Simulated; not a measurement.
Values are calculated unless marked as measured or tabulated.
All-electron atom: the hassium ion Hs+ in [Rn] 5f14 6d5 7s2. Level of theory: Dirac Kohn-Sham, PBE, spin-unpolarised, spherical densities, finite nucleus; open shells are shared between the two j in proportion to 2j + 1; Fermi nuclear charge, rms radius 5.97 fm (estimated from 0.836 A^(1/3) + 0.57 fm) (a radial shooting solver on a logarithmic mesh with Libxc functionals).

Unscreened Slater integrals over Kohn-Sham orbitals (eV). Large and small components are both included.

| integral | value |
|---|---|
| F0(6d5/2,6d5/2) | 12.204 |
| F2(6d5/2,6d5/2) | 6.4080 |
| F4(6d5/2,6d5/2) | 4.2475 |
| F0(6d5/2,6d3/2) | 12.626 |
| F2(6d5/2,6d3/2) | 6.6176 |
| G2(6d5/2,6d3/2) | 6.5864 |
| G4(6d5/2,6d3/2) | 4.3743 |
| F0(6d5/2,7s1/2) | 10.390 |
| G2(6d5/2,7s1/2) | 4.0319 |
| F0(6d5/2,5f7/2) | 15.461 |
| F2(6d5/2,5f7/2) | 4.3694 |
| F4(6d5/2,5f7/2) | 2.1388 |
| G1(6d5/2,5f7/2) | 1.5934 |
| G3(6d5/2,5f7/2) | 1.3744 |
| G5(6d5/2,5f7/2) | 1.0906 |
| F0(6d3/2,6d3/2) | 13.101 |
| F2(6d3/2,6d3/2) | 6.9043 |
| F0(6d3/2,7s1/2) | 10.611 |
| G2(6d3/2,7s1/2) | 3.6491 |
| F0(6d3/2,5f7/2) | 16.443 |
| F2(6d3/2,5f7/2) | 4.9974 |
| G3(6d3/2,5f7/2) | 1.7080 |
| G5(6d3/2,5f7/2) | 1.3426 |
| F0(7s1/2,7s1/2) | 9.4035 |
| F0(7s1/2,5f7/2) | 11.978 |
| G3(7s1/2,5f7/2) | 0.53776 |
| F0(5f7/2,5f7/2) | 30.258 |
| F2(5f7/2,5f7/2) | 15.312 |
| F4(5f7/2,5f7/2) | 10.151 |
| F6(5f7/2,5f7/2) | 7.5190 |

Run time: the run behind this needed 0.19 s of wall time on one thread (processor not recorded).
